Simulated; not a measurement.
Reactions of C₂H₆BFOS, SMILES `CSB(O)CF`.

Program: an electronic-structure code. Geometries: PBE0-D4/def2-TZVP. ΔE: electronic, gas phase. CBS: MP2 limit from def2 TZ/QZ plus the TZ coupled-cluster correction, frozen cores. This one scheme is used for every species. DFT in def2-TZVPP. One conformer a species, not always the lowest.

```tsv
reaction	CCSD(T)/CBS(def2) (kJ/mol)
`CSB(O)CF` + SiH₄ → `OB([SiH3])CF` + CH₃SH	89
`CSB(O)CF` + HCl → `OB(Cl)CF` + CH₃SH	-12
`CSB(O)CF` + H₂ → `CSBO` + `CF`	?
`CSB(O)CF` + `[OH][AlH][OH]` → `[OH][AlH][O]CF` + `CSBO`	36
`CSB(O)CF` + HCl → `CSB(O)Cl` + `CF`	?
`CSB(O)CF` + `CN[SiH3]` → `CN([SiH3])CF` + `CSBO`	13
`CSB(O)CF` + H₂ → `OBCF` + CH₃SH	50
```

Fill in the missing values. (Best estimate.)

The calculation gave: `CSB(O)CF` + H₂ → `CSBO` + `CF`: -26.9 kJ/mol; `CSB(O)CF` + HCl → `CSB(O)Cl` + `CF`: -96.7 kJ/mol.

Largest T1 diagnostic: 0.013, for `OB([SiH3])CF`.

Wall-clock times of runs on species here: CCSD(T)/def2-TZVPP single point (15 runs), 0.1 s to 7 min each. They ran on 2 to 4 threads of various Arm Neoverse and Intel Xeon processors (where recorded). Some shared hosts; development build.
